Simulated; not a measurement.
Problem. The mean radii <r> (bohr) of the occupied orbitals of an atom or ion are listed with their occupations. Method: Dirac Kohn-Sham, LB94 model potential, spin-unpolarised, spherical densities, finite nucleus; Fermi nuclear charge, rms radius of each element as measured or else 0.836 A^(1/3) + 0.57 fm; computed with a radial shooting solver on a logarithmic mesh with Libxc functionals.

| orbital | occ. | <r> |
|---|---|---|
| 1s1/2 | 2 | 0.01237 |
| 2s1/2 | 2 | 0.05013 |
| 2p1/2 | 2 | 0.03999 |
| 2p3/2 | 2 | 0.05058 |

Name the element and its charge. Open shells, if any, fill j = l - 1/2 first.

Solution. Z = 98, californium, charge +90: Cf90+ in [He] 2s2 2p4. The 1s radius gives Z: for a bare nucleus <r> = (2 gamma + 1)/(2Z) with gamma = sqrt(1 - (Z/c)^2), 0.01223 bohr for Z = 98, and screening makes it slightly larger (0.01237 here). The occupations add up to 8, and the charge is Z minus that.

Run time: the calculation behind this took 0.06 s on one thread (processor not recorded).
